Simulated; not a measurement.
Total energies of nido-2,3-C2B4H8 (Et for H, site b on B) (C4H12B4) from the program at LDA (SPW92)/def2-TZVP, gas phase (1 Eh = 27.2114 eV = 2625.5 kJ/mol). The reference geometry is relaxed at PBE-D4/def2-SVP.

```json
{"state": "charge 0 singlet", "geometry": "reference", "energy (Eh)": "-256.51960"}
{"state": "charge 1 doublet", "geometry": "reference", "energy (Eh)": "-256.17453"}
{"state": "free C atom (triplet)", "geometry": "–", "energy (Eh)": "-37.46560"}
{"state": "free B atom (doublet)", "geometry": "–", "energy (Eh)": "-24.35270"}
{"state": "free H atom (doublet)", "geometry": "–", "energy (Eh)": "-0.47838"}
```

**Question.** Work out the vertical ionisation energy to the doublet.

**Answer.** E(charge 1 doublet) − E(charge 0 singlet) = -256.17453 − (-256.51960) = 0.34507 Eh = 9.39 eV. For comparison, −ε of the highest occupied level is 6.62 eV at this level, 2.77 eV less.

**Question.** What is the binding energy per atom against free atoms?

**Answer.** Atoms: 4 × (-37.46560) + 4 × (-24.35270) + 12 × (-0.47838) = -253.01376 Eh. Binding: -253.01376 − (-256.51960) = 3.50584 Eh = 95.40 eV, or 4.77 eV for each of 20 atoms (no zero-point energy, no counterpoise term).

At LDA (SPW92)/def2-TZVP the gap within one spin of the charge 1 doublet nearly closes, so an electron or hole may be smeared out by delocalisation error.

Time and hardware: of two timed runs behind this (inputs of 20 atoms), the shorter needed 15 s of wall time and the longer 18 s, on one NVIDIA H100 GPU, with 2 threads of AMD EPYC 7R13. Launch command: `dft run in.yaml --threads 2 --pin off --events-out ev --progress --plain --max-ram 32768MiB --backend cuda --devices 0, --max-vram 18GiB`. The hosts and some GPUs were shared with other jobs. The program was a development build.
